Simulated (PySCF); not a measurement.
**Which determinant of BiAt⁺ lies lowest?**

Unrestricted PBE0; Bi def2-SVP with ECP60, At def2-SVP with ECP60; scalar-relativistic core potentials (PySCF 2.14). Outer shells of the fragments: Bi+ 5d10 6s2 6p2; At 5d10 6s2 6p5.

Followed along the bond (rough minima from three points):

```tsv
2Ms+1	unpaired	⟨S²⟩ at the start	R at minimum (Å)	Te (eV)
2	π ↑	0.83	2.78	0.00
4	π ↑↑↑	3.75	none in the scan	≤ 1.30
2	π ↑↑↓	1.76	none in the scan	≤ 1.66
```

Solutions found at the starting distance of 2.985 Å, counted from the lowest of them; the search is not exhaustive and high or unbound solutions are not listed, so other states can lie among these:

```csv
2Ms+1,unpaired,term,E (eV),⟨S²⟩,⟨Lz²⟩,μ (D)
2,π ↑,²Π,0.00,0.83,1.00,-3.77
4,π ↑↑↑,⁴Π,1.10,3.75,1.00,-0.22
2,π ↑↑↓,mixed,1.46,1.76,3.01,-0.19
2,σ ↑,²Σ⁺,2.01,0.97,0.00,-3.53
4,"σ ↑, π ↑↑",⁴Σ⁻,2.17,3.75,0.00,-1.93
2,"σ ↓, π ↑↑",mixed,2.44,1.76,0.00,-2.19
2,π ↑,mixed,2.51,0.75,3.00,-0.16
4,"σ ↑, π ↑↑",mixed,2.74,3.75,2.01,-1.22
4,"σ ↑, π ↑↑",mixed,2.91,3.75,2.00,-1.57
2,"σ ↓, π ↑↑",mixed,3.12,1.76,2.01,-1.20
4,"σ ↑↑, π ↑",⁴Π,3.59,3.77,1.01,-2.52
```

A term symbol is given only where ⟨S²⟩ and ⟨Lz²⟩ are close to those of a pure state; real π, δ and φ orbitals otherwise mix terms. A positive dipole points towards At; it is taken about the centre of mass and depends on that origin.

Spin–orbit coupling is left out, which matters for elements this heavy, above all for dissociation energies. Counting both spins, an empty level lies below a filled one in some of these solutions, because spin and occupation are held.

Cost: the PySCF run behind this (2 atoms in its input) took 13 s of wall time on one thread (processor not recorded).
